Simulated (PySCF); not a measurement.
How methods differ on the ionisation energy of Bk

Bk [Rn] 5f9 7s2 (high-spin determinant) → Bk⁺ [Rn] 5f9 7s1 (high-spin determinant), as a difference of total energies. Calculation: PySCF 2.14, in cc-pwCVTZ-X2C; scalar relativity by spin-free X2C-1e. Correlated levels: valence: [Xe] 4f14 5d10 frozen; valence and next inner shell: [Kr] 4d10 4f14 frozen. The calculations carry no spin-orbit coupling.

| method | ionisation energy (eV) | error (eV) |
| --- | --- | --- |
| UHF | 4.990 | -1.208 |
| LDA | 6.379 | +0.181 |
| PBE | 6.104 | -0.094 |
| PBE0 | 5.962 | -0.236 |
| r2SCAN | 5.833 | -0.365 |
| MP2 (valence) | 6.171 | -0.027 |
| SCS-MP2 (valence) | 6.204 | +0.006 |
| MP2 (valence and next inner shell) | 6.214 | +0.016 |
| SCS-MP2 (valence and next inner shell) | 6.222 | +0.024 |

Reference: 6.198 eV (measured; NIST Atomic Spectra Database, ionization energies).

One determinant can mix LS terms or lose the atom's symmetry, so its energy needn't be that of a pure term.
